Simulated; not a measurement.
The numbers below are computed, except where a source is named.
Species: the fermium ion Fm74+. Configuration: [Ar] 3d8 (the NIST ground configuration).

Level of theory: scalar-relativistic Kohn-Sham, r2SCAN, spin-polarised, spherical densities, finite nucleus; open shells are filled with parallel spins first (spin-orbit coupling, left out, can overturn this in heavy ions); meta-GGA in the generalised Kohn-Sham scheme; Fermi nuclear charge, rms radius 5.89 fm (estimated from 0.836 A^(1/3) + 0.57 fm) (a radial shooting solver on a logarithmic mesh with Libxc functionals).

Energy parts (eV):
part                       energy
total                  -789042.29
kinetic                 993322.75
electron-nucleus      -1872057.73
Hartree                  98875.09
exchange-correlation     -9182.39

Orbitals (lengths in bohr, moments of r in powers of bohr; r(max) is where P^2 peaks):
| orbital | occ. | eigenvalue (eV) | <r^2> | r(max) | <1/r> | <r^4> |
|---|---|---|---|---|---|---|
| 1s up | 1 | -148250.8 | 0.0002049 | 0.006917 | 143.8 | 1.239e-07 |
| 1s down | 1 | -148250.8 | 0.0002049 | 0.006917 | 143.8 | 1.239e-07 |
| 2s up | 1 | -33036.14 | 0.003005 | 0.04217 | 34.08 | 0.00001598 |
| 2s down | 1 | -33020.34 | 0.003003 | 0.04216 | 34.10 | 0.00001595 |
| 2p up | 3 | -27620.01 | 0.002817 | 0.03698 | 27.01 | 0.00001587 |
| 2p down | 3 | -27606.00 | 0.002814 | 0.03697 | 27.02 | 0.00001584 |
| 3s up | 1 | -12209.67 | 0.01839 | 0.1185 | 12.81 | 0.0005044 |
| 3s down | 1 | -12190.54 | 0.01842 | 0.1185 | 12.79 | 0.0005058 |
| 3p up | 3 | -10695.93 | 0.02002 | 0.1226 | 10.87 | 0.0006151 |
| 3p down | 3 | -10677.61 | 0.02005 | 0.1227 | 10.85 | 0.0006170 |
| 3d up | 5 | -9635.039 | 0.01641 | 0.09991 | 9.967 | 0.0004521 |
| 3d down | 3 | -9611.261 | 0.01645 | 0.10000 | 9.958 | 0.0004545 |

The highest occupied level is 3d down at -9611.3 eV. The electron density at the nucleus is 1.355e+07 e/bohr^3 (large components only). Spin moment in Bohr magnetons: 2. The density falls to 0.001 e/bohr^3 at r = 0.46 bohr. Summed over all electrons, <r^2> = 0.3117 bohr^2, which gives a Langevin (diamagnetic) susceptibility term of -0.247 x 10^-6 cm^3/mol.

The run behind this took 0.14 s of wall time on one thread (processor not recorded).
